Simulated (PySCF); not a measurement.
## Working out the ionisation energy of Po

Po [Xe] 4f14 5d10 6s2 6p4 (3P) → Po⁺ [Xe] 4f14 5d10 6s2 6p3 (4S). Computed with PySCF 2.14 in def2-QZVPPD with the def2 core potential (60 electrons) (8s7p5d4f1g, 91 functions), with scalar relativity through the core potential. Frozen: nothing. Energies in hartree (1 hartree = 27.21139 eV):

```
             part   Po (lower)  Po⁺ (upper)
              UHF  -236.726911  -236.459905
MP2 opposite-spin    -0.431957    -0.407013
    MP2 same-spin    -0.238627    -0.232242
```

Task: What does Hartree-Fock give?

Result: (-236.459905) − (-236.726911) = 0.267006 hartree = 7.266 eV.

Task: What do MP2 and SCS-MP2 (6/5 opposite-spin, 1/3 same-spin) give?

Result: The opposite-spin parts differ by 0.679 eV and the same-spin parts by 0.174 eV. MP2: 7.266 + (0.679) + (0.174) = 8.119 eV. SCS-MP2: 7.266 + 1.2 × (0.679) + (0.174)/3 = 8.139 eV.

Reference: 8.418 eV (measured; NIST Atomic Spectra Database, ionization energies), between the lowest levels; spin-orbit coupling is absent from the calculation.

What remains against the reference includes basis incompleteness and correlation beyond second order.
